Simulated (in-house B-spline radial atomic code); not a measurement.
Ionisation energies along the 47-electron series, configuration 1s2 2s2 2p6 3s2 3p6 3d10 4s2 4p6 4d10 4f5/2(1), as differences of self-consistent energies. Dirac energy differences include first-order Breit, QED and recoil terms. NIST's values go from ground level to ground level; the uncertainty of those that are theory runs from under 0.1 % in few-electron ions to several per cent in heavy many-electron ones. Computed with an all-electron radial atomic-structure program (B-spline basis): Dirac-Hartree-Fock, jj configuration that fills j = l - 1/2 first, finite nuclei.

| ion | configuration after | ionisation energy (eV) | IE/(q+1)² (eV) | -ε less Coulomb ΔSCF (eV) | Breit and QED recoil part (eV) | tabulated value (eV) | tabulated kind | computed minus tabulated (eV) |
| --- | --- | --- | --- | --- | --- | --- | --- | --- |
| At38+ | [Kr] 4d10 | 1628.3 | 1.0705 | 2.1613 | -0.21938 | 1650 | tabulated theory | -21.7 |
| Rn39+ | [Kr] 4d10 | 1706.8 | 1.0668 | 2.1735 | -0.25121 | 1720 | tabulated theory | -13.2 |
| Fr40+ | [Kr] 4d10 | 1787.1 | 1.0631 | 2.1853 | -0.2849 | 1810 | tabulated theory | -22.9 |
| Ra41+ | [Kr] 4d10 | 1869.1 | 1.0596 | 2.1964 | -0.32051 | 1880 | tabulated theory | -10.9 |
| Ac42+ | [Kr] 4d10 | 1952.8 | 1.0561 | 2.2071 | -0.35807 | 1970 | tabulated theory | -17.2 |
| Th43+ | [Kr] 4d10 | 2038.3 | 1.0528 | 2.2174 | -0.39769 | 2060 | tabulated theory | -21.7 |
| Pa44+ | [Kr] 4d10 | 2125.5 | 1.0496 | 2.2271 | -0.43929 | 2130 | tabulated theory | -4.5 |
| U45+ | [Kr] 4d10 | 2214.4 | 1.0465 | 2.2365 | -0.48307 | 2220 | tabulated theory | -5.6 |
| Np46+ | [Kr] 4d10 | 2305.1 | 1.0435 | 2.2454 | -0.52887 | 2310 | tabulated theory | -4.9 |
| Pu47+ | [Kr] 4d10 | 2397.5 | 1.0406 | 2.254 | -0.57697 | 2390 | tabulated theory | 7.5 |
| Am48+ | [Kr] 4d10 | 2491.6 | 1.0377 | 2.2623 | -0.62722 | 2480 | tabulated theory | 11.6 |
| Cm49+ | [Kr] 4d10 | 2587.5 | 1.035 | 2.2701 | -0.67967 | 2580 | tabulated theory | 7.5 |
| Bk50+ | [Kr] 4d10 | 2685.1 | 1.0323 | 2.2777 | -0.73448 | 2670 | tabulated theory | 15.1 |

Run times: 26 timed runs behind this needed 0.44 to 1.1 s of wall time each (median 0.68 s), on one thread (processor not recorded).
